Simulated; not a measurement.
Geometry optimisation, UKS PBE0/def2-SVP.

input.yaml

```yaml
crystal:
  periodic: [false, false, false]
  atoms:
    - { symbol: W, position_ang: [0.0, 0.0, 0.0] }
    - { symbol: F, position_ang: [0.0, 0.0, 2.1] }
    - { symbol: H, position_ang: [1.72, 0.0, 0.0] }
    - { symbol: H, position_ang: [0.0, 1.72, 0.0] }
    - { symbol: H, position_ang: [-1.72, 0.0, 0.0] }
    - { symbol: H, position_ang: [0.0, -1.72, 0.0] }
    - { symbol: H, position_ang: [0.0, 0.0, -1.72] }
    - { symbol: O, position_ang: [0.0, 0.0, 3.63] }
    - { symbol: H, position_ang: [-0.5144, -0.8011, 3.9671] }
magnetization:
  spin_polarized: true
  initial_magnetization: 1
basis:
  gaussian: { orbitals: def2-SVP }
hamiltonian:
  xc: pbe0
relax:
  f_tol: 0.15
  max_steps: 25
  restrain:
    - { distance: [1, 7], at: 1.23, k: 30.0 }
    - { distance: [0, 1], at: 3.05, k: 30.0 }
```

Command:

```bash
$ dft run input.yaml --threads 2 --pin off --max-ram 3072MiB --backend cpu --events-out ev --progress --plain --runs-dir out
```

Q: Where does it end, and by what steps?

A: It did not converge within its limit. The restraints hold the end off the free minimum; the threshold counts their pulls, which the force column leaves out. Restrained pairs: F2–O8 (1.53 → 1.33 Å), W1–F2 (2.10 → 3.04 Å). After 24 steps the energy has fallen by 4.646 eV (the restraints' own energy left out); H9 moved furthest, 1.46 Å.

```
step  energy less start (eV)  largest force component (eV/Å)  accepted
   0                  0.0000                           2.198       yes
   1                 -1.0166                           3.602       yes
   2                 -1.4220                           7.001       yes
   3                 -2.7861                           5.298       yes
   4                 -3.8784                           3.654       yes
   5                 -4.2611                           3.083       yes
   6                 -4.3010                           2.756       yes
   7                 -4.3890                           1.737       yes
   8                 -4.4344                           2.464       yes
   9                 -4.4788                           2.501       yes
  10                 -4.4920                           2.526       yes
  11                 -4.5815                           1.715       yes
  12                 -4.5719                           2.194       yes
  13                 -4.5702                           2.376       yes
  14                 -4.5729                           2.481       yes
  15                 -4.6023                           2.739        no
  16                 -4.5885                           2.549       yes
  17                 -4.6062                           2.442        no
  18                 -4.5899                           2.557       yes
  19                 -4.5886                           2.527       yes
  20                 -4.5928                           2.481       yes
  21                 -4.6074                           2.386       yes
  22                 -4.6044                           2.537       yes
  23                 -4.6385                           2.433       yes
  24                 -4.6464                           2.900       yes
```

```xyz
9
Properties=species:S:1:pos:R:3
W -0.034 0.181 -0.135
F -0.170 0.837 2.835
H 1.280 -0.737 -0.597
H 0.285 1.835 0.184
H -1.314 -0.548 0.707
H 0.596 -0.951 0.920
H -0.137 -0.185 -1.786
O -0.503 -0.352 3.337
H -0.518 -0.882 2.512
```

Time of the run: 2.8 min on 2 threads of Arm Neoverse V1, with other jobs on the host, peak memory 0.31 GiB.
